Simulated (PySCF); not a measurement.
Bonds: Hf1-O2, Hf1-O4, Hf1-O6, Hf1-O10, O2-C3, O4-C5, O6-Si7, Si7-O8, O8-Si9, Si9-O10. C3 carries H11, H12, H13; C5 carries H14, H15, H16; Si7 carries H17, H18; Si9 carries H19, H20.

Geometry: PBE0-D3(BJ)/def2-SVP; GIAO absolute shieldings from PySCF 2.14, gas phase, scalar relativity only through the core potential, averaged over equivalent atoms.

At PBE0/pcSseg-1 (def2-TZVP on Hf) (257 basis functions, 84 s wall time on 1 thread of an Arm Neoverse V2, shared host):
```json
{"atoms": "O6/O10", "σ (ppm)": "95.0"}
{"atoms": "O2/O4", "σ (ppm)": "183.5"}
{"atoms": "O8", "σ (ppm)": "239.7"}
{"atoms": "C3/C5", "σ (ppm)": "124.2"}
{"atoms": "Si7/Si9", "σ (ppm)": "388.8"}
{"atoms": "H17/H18/H19/H20", "σ (ppm)": "26.24"}
{"atoms": "H11/H12/H13/H14/H15/H16", "σ (ppm)": "27.27"}
```

Q: Predict the values at KT2/pcSseg-1 (def2-TZVP on Hf) on the same geometry.

A: 
| atoms | σ at KT2/pcSseg-1 (def2-TZVP on Hf) | change |
| --- | --- | --- |
| O6/O10 | 76.8 | -18.2 |
| O2/O4 | 166.1 | -17.4 |
| O8 | 224.7 | -15.0 |
| C3/C5 | 120.7 | -3.5 |
| Si7/Si9 | 395.5 | +6.7 |
| H17/H18/H19/H20 | 25.93 | -0.31 |
| H11/H12/H13/H14/H15/H16 | 27.00 | -0.27 |

The largest change is at O6/O10 (oxygen bonded to Hf, Si). Cost: 257 basis functions, 71 s wall time on 1 thread of an Arm Neoverse V2, shared host.

Hf is described by an effective core potential, so it has no shielding of its own here; spin–orbit effects on the atoms bonded to it, which can be large, are absent, and the values of these neighbours are rough.
